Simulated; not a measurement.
Intended: C3H5O (SMILES [CH]=C(C)O), doublet (typed; the unrestricted solution is spin-contaminated), geometry from GFN2-xTB, CCSD/6-31G run with an electronic-structure code.

The program was given this input:
Input:
```yaml
crystal:
  periodic: [false, false, false]
  atoms:
    - {symbol: C, position_ang: [0.86122322, -1.13535914, 0.29492985]}
    - {symbol: C, position_ang: [0.09798036, -0.11748608, 0.03266726]}
    - {symbol: C, position_ang: [-1.35838595, -0.21495342, -0.31297309]}
    - {symbol: O, position_ang: [0.52682308, 1.20205721, 0.03648412]}
    - {symbol: H, position_ang: [1.86182228, -1.37808805, 0.55590500]}
    - {symbol: H, position_ang: [-1.68024337, -1.25095872, -0.31237308]}
    - {symbol: H, position_ang: [-1.93910884, 0.35134192, 0.41227830]}
    - {symbol: H, position_ang: [-1.52511972, 0.22173818, -1.29553065]}
    - {symbol: H, position_ang: [1.46315923, 1.24630078, 0.26010331]}
basis:
  gaussian:
    orbitals: 6-31G
magnetization: {spin_polarized: true, initial_magnetization: 1}
correlation: {method: ccsd}
accuracy: tight
```

It wrote (shortened):

```
Error: YAML parse error: error: line 18 column 1: unknown variant `tight`, expected one of low, medium, high
  --> <input>:18:1
   |
16 | magnetization: {spin_polarized: true, initial_magnetization: 1}
17 | correlation: {method: ccsd}
18 | accuracy: tight
   | ^ unknown variant `tight`, expected one of low, medium, high
```

Question: Diagnose this run.

Answer: accuracy has a value that isn't offered. The program stops before any SCF cycle: `Error: YAML parse error: error: line 18 column 1: unknown variant 'tight', expected one of low, medium, high`. Mend: low, medium or high.
```diff
 correlation: {method: ccsd}
-accuracy: tight
```
The mended run converges to -191.60696 Eh.
